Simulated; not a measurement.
# One molecule, several partners

C₂H₂ (SMILES C#C) beside different partners, each pair relaxed from a docking trial to one local arrangement, named by its closest contact against the van der Waals radii; a more strongly bound one may exist. Pairs that react, share a proton or have a doubtful reference are left out. Counterpoise interaction energies from the frozen fragments; negative means bound. Gas-phase electronic energies, without zero-point energy, by CCSD(T) at an estimated basis limit (MP2 extrapolated from triple and quadruple zeta, plus CCSD(T) − MP2 in triple zeta); the program, def2-TZVPPD and QZVPPD, frozen cores, core potentials past krypton, on PBE0-D4/def2-TZVP (TZVPD for anions) structures. Extrapolation: Hartree–Fock as exp(−7.88 √X), correlation as X^−2.97.

| partner | closest contact, atom of C₂H₂ first (Å) | Hartree–Fock limit (kJ/mol) | interaction energy (kJ/mol) |
| --- | --- | --- | --- |
| Cl⁻ | H···Cl 2.21 | -36.7 | ? |
| N₂ | H···N 2.60 | -0.4 | -3.2 |
| CO₂ | C···C 3.31 | -1.9 | -8.6 |
| CS₂ | C···S 3.78 | 4.3 | -5.4 |
| SbH₃ | C···Sb 3.67 | 1.9 | -6.9 |
| Br⁻ | H···Br 2.44 | -28.7 | -38.7 |

(1) What is the interaction energy with Cl⁻? (An estimate is asked for; the value comes from the calculation.)

The T1 diagnostic stays at or below 0.020. The filled d shells of Br, Sb are correlated in sets not built for that, so values that involve them are less sure.

For scale, one of the runs: CCSD(T)/def2-TZVPPD, 247 basis functions, launched by `dft run in.yaml --threads 4 --pin off --events-out ev --progress --plain --max-ram 9574MiB`. Time: 110 s of wall clock on 4 CPU threads of an Arm Neoverse V1; the host was shared. Peak host memory: 4.8 GiB.

## Answers

(1) The calculation gives: -46.3 kJ/mol. It counts from the two fragments frozen as in the pair.
